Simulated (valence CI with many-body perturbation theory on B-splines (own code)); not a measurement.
# Pa LXXVIII: electric-dipole lines

Level of theory: valence CI with perturbative core correlation (CI+MBPT): four valence electrons over a frozen Dirac-Fock core [Ne], radial functions for each j: 11 s, 11 p, 10 d, 8 f, 5 g, 2 h, with the one-electron correlation potential Σ1, the two-electron term Σ2, the three-electron term Σ3, Breit, model QED; selected CI, second order for the rest, scaled by the run's own slope (own B-spline code, finite nucleus).

The last digits are not significant, and no measured levels were compared; by estimate large intervals hold to a few tenths of a per cent, small ones and those within an open d or f shell to about a per cent. Among the levels kept, up to 600 cm⁻¹ of a level comes from second order outside the variational space, and about a tenth of that is noise between levels of different J, which matters for small intervals.

Lines 101 to 150 of 553 in falling wavelength, among levels below 31573 × 10³ cm⁻¹, chosen from the strongest by gf and those to the six lowest levels. Wavelengths and rates use the calculated energies. Electric multipoles are in the length gauge with retardation, E1 and E2 with the static RPA response of the core. Weak lines are less certain than strong ones. Lines between different terms over intervals too small for the method are left out, as are lines whose strength nearly cancels. The highest levels of a list are the least certain.

Levels are named by their leading jj configuration (3d3/2^4 stands for four electrons in 3d with j = 3/2), which in mixed levels can hold well under half, so a name can repeat and another be missing. Letters in brackets count levels of one name in rising energy.

| λ vac (nm) | Upper | Lower | A (s⁻¹) | S (a.u.) |
| --- | --- | --- | --- | --- |
| 2.478 | (3s 3p3/2^2 3d5/2) J=1 [a] | (3s 3p3/2^3) J=2 | 4.98e+11 | 1.12e-02 |
| 2.477 | (3s^2 3d5/2^2) J=4 | (3s^2 3p3/2 3d5/2) J=3 | 1.22e+12 | 8.26e-02 |
| 2.473 | (3s 3p3/2^2 3d5/2) J=3 [a] | (3s 3p3/2^3) J=2 | 2.44e+11 | 1.27e-02 |
| 2.471 | (3p1/2^2 3d5/2^2) J=4 | (3p1/2^2 3p3/2 3d5/2) J=3 | 6.34e+11 | 4.25e-02 |
| 2.467 | (3s 3p1/2 3d5/2^2) J=1 [a] | (3s 3p1/2 3p3/2 3d5/2) J=0 | 2.68e+11 | 5.97e-03 |
| 2.466 | (3p1/2^2 3d3/2 3d5/2) J=4 | (3s 3p1/2 3d3/2^2) J=3 | 2.18e+11 | 1.46e-02 |
| 2.465 | (3p1/2^2 3d3/2 3d5/2) J=3 | (3s 3p1/2 3d3/2^2) J=2 [b] | 1.92e+11 | 9.92e-03 |
| 2.465 | (3s 3p1/2 3d3/2 3d5/2) J=4 [b] | (3s 3p1/2 3p3/2 3d3/2) J=3 [b] | 1.90e+11 | 1.27e-02 |
| 2.463 | (3s 3p1/2 3d5/2^2) J=2 [b] | (3s 3p1/2 3p3/2 3d5/2) J=3 [d] | 1.81e+11 | 6.69e-03 |
| 2.463 | (3s 3p1/2 3d3/2 3d5/2) J=1 [b] | (3s 3p1/2 3p3/2 3d3/2) J=1 [c] | 5.03e+11 | 1.11e-02 |
| 2.459 | (3s 3p1/2 3d5/2^2) J=2 [b] | (3s 3p1/2 3p3/2 3d5/2) J=1 [c] | 1.96e+11 | 7.18e-03 |
| 2.459 | (3s 3p1/2 3d3/2 3d5/2) J=2 [e] | (3s 3p1/2 3p3/2 3d3/2) J=1 [d] | 3.85e+11 | 1.41e-02 |
| 2.451 | (3s 3p1/2 3d5/2^2) J=1 [a] | (3s 3p1/2 3p3/2 3d5/2) J=1 [c] | 4.19e+11 | 9.14e-03 |
| 2.442 | (3s^2 3p3/2 3d5/2) J=2 | (3s^2 3p3/2^2) J=2 | 5.52e+11 | 1.98e-02 |
| 2.439 | (3s 3p1/2 3d5/2^2) J=4 [a] | (3s 3p1/2 3p3/2 3d5/2) J=3 [a] | 8.77e+11 | 5.66e-02 |
| 2.438 | (3s^2 3d3/2 3d5/2) J=3 | (3s^2 3p3/2 3d3/2) J=2 | 7.30e+11 | 3.65e-02 |
| 2.437 | (3s 3p1/2 3d3/2 3d5/2) J=3 [d] | (3s 3p1/2 3p3/2 3d3/2) J=2 [d] | 5.10e+11 | 2.55e-02 |
| 2.435 | (3s 3p1/2 3d3/2 3d5/2) J=3 [b] | (3s 3p1/2 3p3/2 3d3/2) J=2 [b] | 3.73e+11 | 1.86e-02 |
| 2.433 | (3s 3p1/2 3d3/2 3d5/2) J=3 [a] | (3s 3p1/2 3p3/2 3d3/2) J=3 [a] | 1.16e+11 | 5.78e-03 |
| 2.430 | (3s 3p1/2 3d5/2^2) J=5 | (3s 3p1/2 3p3/2 3d5/2) J=4 [b] | 5.55e+11 | 4.32e-02 |
| 2.428 | (3s 3p1/2 3p3/2 3d5/2) J=0 | (3s 3p1/2 3p3/2^2) J=1 [b] | 9.24e+11 | 6.53e-03 |
| 2.428 | (3s 3p1/2 3d5/2^2) J=2 [a] | (3s 3p1/2 3p3/2 3d5/2) J=1 [a] | 2.26e+11 | 7.98e-03 |
| 2.426 | (3s 3p1/2^2 3d5/2) J=2 | (3s 3p1/2^2 3p3/2) J=1 | 5.34e+11 | 1.88e-02 |
| 2.420 | (3s^2 3p1/2 3d5/2) J=2 | (3s^2 3p1/2 3p3/2) J=2 | 1.17e+11 | 4.09e-03 |
| 2.418 | (3s 3p1/2 3d3/2 3d5/2) J=2 [b] | (3p1/2^2 3p3/2^2) J=2 | 3.45e+11 | 1.20e-02 |
| 2.416 | (3s 3p3/2^2 3d5/2) J=1 [b] | (3s 3p3/2^3) J=1 | 1.03e+12 | 2.15e-02 |
| 2.413 | (3s 3p1/2 3d3/2 3d5/2) J=1 [c] | (3s 3p1/2 3p3/2 3d3/2) J=0 [b] | 3.08e+11 | 6.41e-03 |
| 2.413 | (3s^2 3d5/2^2) J=2 | (3s^2 3p3/2 3d5/2) J=3 | 2.46e+11 | 8.53e-03 |
| 2.411 | (3s 3p1/2 3d5/2^2) J=4 [b] | (3s 3p1/2 3p3/2 3d5/2) J=4 [c] | 3.57e+11 | 2.22e-02 |
| 2.407 | (3s^2 3p1/2 3d5/2) J=3 | (3s^2 3p1/2 3p3/2) J=2 | 7.24e+11 | 3.49e-02 |
| 2.407 | (3s 3p1/2 3p3/2 3d5/2) J=2 [a] | (3s 3p1/2 3p3/2^2) J=2 [a] | 5.43e+11 | 1.87e-02 |
| 2.407 | (3s 3p1/2 3p3/2 3d5/2) J=3 [b] | (3s 3p1/2 3p3/2^2) J=3 | 5.86e+11 | 2.82e-02 |
| 2.402 | (3p1/2^2 3d3/2 3d5/2) J=2 | (3p1/2^2 3p3/2 3d3/2) J=1 | 3.69e+11 | 1.26e-02 |
| 2.397 | (3s 3p1/2 3d3/2 3d5/2) J=3 [c] | (3s 3p1/2 3p3/2 3d3/2) J=2 [c] | 7.19e+11 | 3.42e-02 |
| 2.395 | (3s 3p1/2 3d5/2^2) J=4 [b] | (3s 3p1/2 3p3/2 3d5/2) J=3 [c] | 9.15e+10 | 5.58e-03 |
| 2.392 | (3s 3p1/2 3d3/2 3d5/2) J=1 [c] | (3s 3p1/2 3p3/2 3d3/2) J=1 [d] | 2.89e+11 | 5.86e-03 |
| 2.392 | (3s 3p1/2 3d5/2^2) J=1 [b] | (3s 3p1/2 3p3/2 3d5/2) J=2 [d] | 6.31e+11 | 1.28e-02 |
| 2.390 | (3s 3p1/2 3d3/2 3d5/2) J=2 [c] | (3s 3p1/2 3p3/2 3d3/2) J=2 [b] | 4.31e+11 | 1.45e-02 |
| 2.383 | (3s 3p1/2 3d3/2 3d5/2) J=2 [a] | (3s 3p1/2 3p3/2 3d3/2) J=1 [a] | 2.78e+11 | 9.28e-03 |
| 2.382 | (3s 3p1/2 3p3/2 3d5/2) J=4 [b] | (3s 3p1/2 3p3/2^2) J=3 | 5.33e+11 | 3.20e-02 |
| 2.382 | (3s 3p1/2 3d5/2^2) J=2 [b] | (3s 3p1/2 3p3/2 3d5/2) J=1 [b] | 2.07e+11 | 6.89e-03 |
| 2.382 | (3p1/2^2 3p3/2 3d5/2) J=1 | (3p1/2^2 3p3/2^2) J=0 | 6.01e+11 | 1.20e-02 |
| 2.379 | (3s^2 3d3/2 3d5/2) J=2 | (3s^2 3p3/2 3d3/2) J=2 | 3.45e+11 | 1.15e-02 |
| 2.378 | (3s 3p1/2 3p3/2 3d5/2) J=2 [d] | (3s 3p1/2 3p3/2^2) J=1 [b] | 9.83e+11 | 3.27e-02 |
| 2.378 | (3s 3p1/2 3d5/2^2) J=3 [b] | (3s 3p1/2 3p3/2 3d5/2) J=3 [c] | 2.36e+11 | 1.10e-02 |
| 2.377 | (3s^2 3p3/2 3d5/2) J=1 | (3s^2 3p3/2^2) J=0 | 9.08e+11 | 1.80e-02 |
| 2.375 | (3s^2 3d3/2 3d5/2) J=3 | (3s^2 3p3/2 3d3/2) J=3 | 1.16e+11 | 5.36e-03 |
| 2.372 | (3s^2 3d3/2 3d5/2) J=2 | (3s^2 3p3/2 3d3/2) J=1 | 6.07e+11 | 2.00e-02 |
| 2.369 | (3s 3p1/2 3d5/2^2) J=3 [a] | (3s 3p1/2 3p3/2 3d5/2) J=2 [b] | 1.73e+11 | 7.94e-03 |
| 2.368 | (3s^2 3p1/2 3d5/2) J=2 | (3s^2 3p1/2 3p3/2) J=1 | 8.43e+11 | 2.76e-02 |

Time and hardware: the run behind this needed 66 s of wall time on one thread of AMD EPYC 9R45 (Zen 5). The host was shared with other jobs, which can slow a run.
